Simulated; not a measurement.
Reactions of molybdenum dichloride dioxide, Cl2MoO2.

Isolated molecules relaxed with PBE0-D4/def2-TZVP; ΔE leaves out vibrations. CCSD(T)/CBS is the MP2 limit (def2-TZVPP, def2-QZVPP) plus CCSD(T) − MP2 in def2-TZVPP, frozen cores. Functionals use def2-TZVPP. B3LYP here is the variant with VWN-RPA as its local correlation; programs differ in this. Elements past krypton have def2 core potentials. For Br, Mo, Se outer-core shells are correlated without core-valence functions, which leaves a few kJ/mol of doubt a bond. Scalar relativity is left out up to krypton. Each species was taken in one conformer, which may not be the lowest.

```tsv
reaction	CCSD(T)/CBS(def2) (kcal/mol)
`[O]=[Mo](=[O])([Cl])[Cl]` + `CC#C[SiH2]C` → `[CH3][Mo](=[O])(=[O])[Cl]` + `CC#C[SiH2]Cl`	7.4
`[O]=[Mo](=[O])([Cl])[Cl]` + `[CH3][Mo](=[O])([F])=[S]` → `[O]=[Mo](=[O])([F])[Cl]` + `[CH3][Mo](=[O])(=[S])[Cl]`	-0.7
`[O]=[Mo](=[O])([Cl])[Cl]` + `OC(Cl)Br` → `[O]=[Mo](=[O])([OH])[Cl]` + `ClC(Cl)Br`	?
`[O]=[Mo](=[O])([Cl])[Cl]` + `NC(F)=[Se]` → `[NH2][Mo](=[O])(=[O])[Cl]` + `FC(Cl)=[Se]`	30.4
```

Q: Fill in the missing values. (Best estimate.)

A: the program gave: `[O]=[Mo](=[O])([Cl])[Cl]` + `OC(Cl)Br` → `[O]=[Mo](=[O])([OH])[Cl]` + `ClC(Cl)Br`: +12.3 kcal/mol.

Largest T1 diagnostic: 0.025, for `[CH3][Mo](=[O])([F])=[S]`, so its coupled-cluster energy is less sure.

Wall-clock times of runs on species here (4 to 13 atoms): PBE0-D4/def2-TZVPP single point (13 runs), 1.3 to 11 s each on 2 to 4 threads; CCSD(T)/def2-TZVPP single point (13 runs), 15 s to 3.6 min each on 2 to 4 threads, plus one NVIDIA H100 GPU for one of the runs. They ran on various Arm Neoverse and Intel Xeon processors (where recorded). Some hosts and some GPUs were shared with other jobs. The program was a development build.
